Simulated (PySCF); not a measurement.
The aim was a calculation of F$_{2}$Ga (SMILES [F][Ga][F]), doublet, at a GFN2-xTB geometry (such geometries of metal compounds can be far from the true shape) (the spin is typed, not shown lowest) with HF/cc-pVDZ in PySCF.

The PySCF input:
```python
from pyscf import gto, scf

mol = gto.Mole()
mol.atom = '''
    Ga    0.214105    0.098892    0.081106
    F    -0.535217    1.111066   -1.262575
    F    -0.202255   -1.451694    0.983209
'''
mol.basis = 'cc-ppvdz'
mol.charge = 0
mol.spin = 1
mol.verbose = 3
mol.build()

mf = scf.UHF(mol)
mf.kernel()
```

Output, abridged:

```
Traceback (most recent call last):
  File "site-packages/pyscf/gto/basis/__init__.py", line 695, in load
  File "site-packages/basis_set_exchange/api.py", line 213, in get_basis
  File "site-packages/basis_set_exchange/api.py", line 84, in _get_basis_metadata
KeyError: 'Basis set cc-ppvdz does not exist'

During handling of the above exception, another exception occurred:

Traceback (most recent call last):
  File "input.py", line 13, in <module>
  File "site-packages/pyscf/gto/mole.py", line 2563, in build
  File "site-packages/pyscf/gto/mole.py", line 458, in format_basis
  File "site-packages/pyscf/gto/mole.py", line 493, in converter
  File "site-packages/pyscf/gto/mole.py", line 486, in load
  File "site-packages/pyscf/gto/basis/__init__.py", line 698, in load
pyscf.lib.exceptions.BasisNotFoundError: cc-ppvdz
```

Question: What went wrong, and how is it mended?

Answer: The basis name is misspelt as cc-ppvdz. The run stops with an error: `pyscf.lib.exceptions.BasisNotFoundError: cc-ppvdz`. Mend: type cc-pVDZ.
```diff
 '''
-mol.basis = 'cc-ppvdz'
+mol.basis = 'cc-pvdz'
 mol.charge = 0
```
The mended run converges to -2122.14544 Eh.
